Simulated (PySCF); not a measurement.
Estimate the missing entries of this data sheet.

(Me2Al-mu-SH)2, C4H14Al2S2.
Bonds: Al1–C2, Al1–C3, Al1–S4, Al1–S8, S4–Al5, Al5–C6, Al5–C7, Al5–S8. Hydrogens: H9, H10, H11 on C2; H12, H13, H14 on C3; H15 on S4; H16, H17, H18 on C6; H19, H20, H21 on C7; H22 on S8.

```csv
property,level,value
"rotational constants A, B, C",PBE0-D3(BJ)/def2-SVP,"1.208, 0.692, 0.687 GHz"
dipole moment,B3LYP/def2-SVPD,?
HOMO energy,B3LYP/def2-SVPD,?
LUMO energy,B3LYP/def2-SVPD,-0.73 eV
lowest singlet excitation,TDDFT B3LYP/def2-SVPD,?
strongest line among the 15 lowest singlet transitions,TDDFT B3LYP/def2-SVPD,?
lowest triplet excitation (Tamm–Dancoff),TDA B3LYP/def2-SVPD,5.85 eV
static isotropic polarisability,B3LYP/def2-SVPD,144.6 au
electronic spatial extent ⟨r²⟩ about the centre of nuclear charge,B3LYP/def2-SVPD,2147 bohr²
13C chemical shifts (computed TMS as zero) by class,GIAO B3LYP/pcSseg-1 (pcSseg-2 on Al),-7.3 (C2/C3/C6/C7) ppm
1H chemical shifts (computed TMS as zero) by class,GIAO B3LYP/pcSseg-1 (pcSseg-2 on Al),"0.54 (H15/H22), -0.43 (H9/H10/H11/H12/H13/H14/H16/H17/H18/H19/H20/H21) ppm"
"isotropic shieldings of nuclei other than C and H, by class",GIAO B3LYP/pcSseg-1 (pcSseg-2 on Al),"379 (Al1/Al5), 669 (S4/S8) ppm"
```

The electronic properties come from PySCF, for the isolated species, density fitting. One conformer (not necessarily the lowest) at the PBE0-D3(BJ)/def2-SVP geometry, without solvent or vibrations. NMR classes are plain means over equivalent atoms (diastereotopic ones count apart unless rotation or inversion swaps them), as if these changed places fast; in this geometry the members of some classes differ.

(1) What is the strongest line among the 15 lowest singlet transitions?

(2) Give the lowest singlet excitation.

(3) The dipole moment?

(4) Give the HOMO energy.

Results:

(1) S8 at 6.86 eV (181 nm, f = 0.126).

(2) 6.01 eV (206 nm, f = 0.019).

(3) 1.42 D.

(4) -7.56 eV.

The largest Löwdin shares of the HOMO are 0.19 on C2, 0.19 on C6, 0.15 on S8 and 0.15 on S4. The polarisability is 21.43 Å³ as a volume (1 au = 0.148185 Å³), or 1.51 au for each of the 96 electrons. In atomic units the dipole is 0.56 e·bohr (1 au = 2.5417 D). With B = h/(8π²I), that is 505.379 GHz u Å² over I, the principal moments of inertia are 418.3, 730.2 and 735.7 u Å² (most abundant isotopes); the inertial defect Ic − Ia − Ib is -412.8 u Å² (zero for a rigid planar frame, negative otherwise). The rotational constants are those of a nearly prolate symmetric top.

For the TDDFT job (B3LYP/def2-SVPD), the run took 50 s wall, 1.9 min CPU (with the writing of density and orbital grids) on 2 threads, Intel Xeon 6975P-C (x86_64), on a shared host, and the process peaked at 1.9 GiB of memory.
